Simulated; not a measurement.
Ca4+, 16 electrons, occupied as [He] 2s2 2p5 3s2 3p4 4p1 (not the ground configuration).

Method: scalar-relativistic Kohn-Sham, BLYP, spin-polarised, spherical densities, point nucleus; open shells are filled with parallel spins first; computed with a radial shooting solver on a logarithmic mesh with Libxc functionals.

Energy parts (Ry):
total: -1323.10532
kinetic: 1332.60522
electron-nucleus: -3051.15466
Hartree: 461.42011
exchange-correlation: -65.97599

Orbitals (lengths in bohr, moments of r in powers of bohr; r(90%) holds 90 % of the orbital's charge):
| orbital | occ. | eigenvalue (Ry) | r(90%) | <r^2> | <r^4> |
|---|---|---|---|---|---|
| 1s up | 1 | -299.5986 | 0.137 | 0.007936 | 0.0001621 |
| 1s down | 1 | -299.3279 | 0.137 | 0.007923 | 0.0001615 |
| 2s up | 1 | -37.89703 | 0.554 | 0.1507 | 0.03983 |
| 2s down | 1 | -37.48625 | 0.556 | 0.1514 | 0.04019 |
| 2p up | 3 | -32.37294 | 0.522 | 0.1246 | 0.03181 |
| 2p down | 2 | -31.88163 | 0.525 | 0.1257 | 0.03234 |
| 3s up | 1 | -8.28105 | 1.53 | 1.227 | 2.321 |
| 3s down | 1 | -7.97948 | 1.55 | 1.253 | 2.437 |
| 3p up | 3 | -6.76592 | 1.62 | 1.337 | 2.892 |
| 3p down | 1 | -6.47327 | 1.65 | 1.378 | 3.090 |
| 4p up | 1 | -2.47846 | 3.75 | 7.733 | 85.39 |

The highest occupied level is 4p up at -33.721 eV. Summed over all electrons, <r^2> = 16.55 bohr^2, which gives a Langevin (diamagnetic) susceptibility term of -13.1 x 10^-6 cm^3/mol. The density falls to 0.001 e/bohr^3 at r = 3.73 bohr. Spin moment in Bohr magnetons: 4.

The run behind this took 0.13 s of wall time on one thread (processor not recorded).
